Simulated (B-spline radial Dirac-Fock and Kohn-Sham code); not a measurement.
# How core holes in Md⁴⁺ decay

System: Md⁴⁺ in the configuration [Rn] 5f11.

Model: one-electron (LDA, Dirac) transition rates at Dirac-Fock energies. Program: an atomic code on a B-spline grid.

Partial widths are in eV. Coster-Kronig decay leaves a hole in the same principal shell; its rates are the weakest part of the model, often 1.5 to 2.5 times too large and more for N holes. Holes without an open Auger channel, or with an unreliable SCF state, are not listed.

```tsv
hole	radiative	Auger	Coster-Kronig	total	fluorescence yield	lifetime (fs)
1s	132	2.47	0	134	0.982	0.00491
2s	4.00	2.38	11.3	17.7	0.227	0.0372
2p1/2	6.75	3.16	2.64	12.6	0.538	0.0524
2p3/2	5.53	5.11	0	10.6	0.520	0.0619
3s	0.210	1.88	18.1	20.2	0.0104	0.0326
3p1/2	0.217	1.98	13.9	16.1	0.0135	0.0410
3p3/2	0.246	3.00	9.03	12.3	0.0200	0.0536
3d3/2	0.340	4.15	0.475	4.96	0.0686	0.133
3d5/2	0.310	4.49	0	4.80	0.0647	0.137
4s	0.0148	0.629	12.1	12.8	0.00116	0.0515
4p1/2	0.0174	0.675	11.0	11.7	?	?
4p3/2	0.0116	0.789	8.87	9.67	0.00120	0.0681
4d3/2	0.00818	0.930	5.31	6.25	0.00131	0.105
4d5/2	0.00635	1.07	4.94	6.02	0.00106	0.109
```

Q: What are the fluorescence yield and the lifetime of the 4p1/2 hole?

A: The yield is the radiative width over the total, 0.00149, and the lifetime is ħ/Γ = 0.0565 fs.

Values without a named source are computed, but for edge energies of neutral atoms, which are taken from tables.
